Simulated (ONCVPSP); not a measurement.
## Building the ONCV potential for bismuth (Bi) (PBE, scalar-relativistic).

The input file (ONCVPSP 4.0.1):

```
# ATOM AND REFERENCE CONFIGURATION
# atsym  z   nc   nv     iexc    psfile
  Bi 83.00   13    2        4      upf
#
#   n    l    f
    1    0    2.00
    2    0    2.00
    2    1    6.00
    3    0    2.00
    3    1    6.00
    3    2   10.00
    4    0    2.00
    4    1    6.00
    4    2   10.00
    4    3   14.00
    5    0    2.00
    5    1    6.00
    5    2   10.00
    6    0    2.00
    6    1    3.00
#
# PSEUDOPOTENTIAL AND OPTIMIZATION
# lmax
    2
#
#   l,   rc,      ep,       ncon, nbas, qcut
    0    1.85    0.00    3    8    3.40
    1    2.60    0.00    3    6    3.60
    2    1.95    0.19    5    9    4.30
#
# LOCAL POTENTIAL
# lloc, lpopt,  rc(5),   dvloc0
    4    5    1.40    4.00
#
# VANDERBILT-KLEINMAN-BYLANDER PROJECTORs
# l, nproj, debl
    0    1    0.40
    1    3    3.20
    2    2    1.70
#
# MODEL CORE CHARGE
# icmod, fcfact, rcfact
    4    0.25    0.00
#
# LOG DERIVATIVE ANALYSIS
# epsh1, epsh2, depsh
   -2.00    5.00    0.02
#
# OUTPUT GRID
# rlmax, drl
    6.00    0.01
#
# TEST CONFIGURATIONS
# ncnf
    4
# nvcnf
#   n    l    f
    2
    6    0    2.00
    6    1    2.00
#
    2
    6    0    2.00
    6    1    1.00
#
    2
    6    0    2.00
    6    1    0.00
#
    2
    6    0    1.00
    6    1    0.00
#
```

Command:

```bash
oncvpsp.x < Bi.dat > Bi.out
```

Resulting log (shortened: citation, most of the input echo, consistency checks and plot data are left out):

```
[... start of the log left out ...]
         0.00010     0.00272       24.30
         0.00001     0.00027       44.15

Calculating optimized projector #   3

 for l=   1

    Fraction of norm inside rc  0.127027
    Optimizing pswf for qcut=   3.60 a_B^-1,  ecut=   6.49 Ha
    Residual kinetic energy error=  1.96D-01 Ha

    Energy error per electron        Cutoff
         Ha          eV             Ha
         0.01000     0.27211       14.90
         0.00100     0.02721       26.98
         0.00010     0.00272       31.30
         0.00001     0.00027       38.91

   Wellstate for l =  2  n =  6
     eigenvalue =   0.1900
     asymptotic potential =   0.6900
     half-point radius =  6.8178

   Wellstate for l =  2  n =  7
     eigenvalue =   1.8900
     asymptotic potential =   2.3900
     half-point radius =  3.7436

Calculating optimized projector #   1

 for l=   2

    Fraction of norm inside rc  0.035500
    Optimizing pswf for qcut=   4.29 a_B^-1,  ecut=   9.22 Ha

optimize: ERROR ps0norm > uunorm, code will stop
```

The run stopped because the continuity conditions at rc already need more norm inside rc than the all-electron wave has, so norm conservation cannot be met.

The run took about 1.6 s on one core of a shared server CPU.
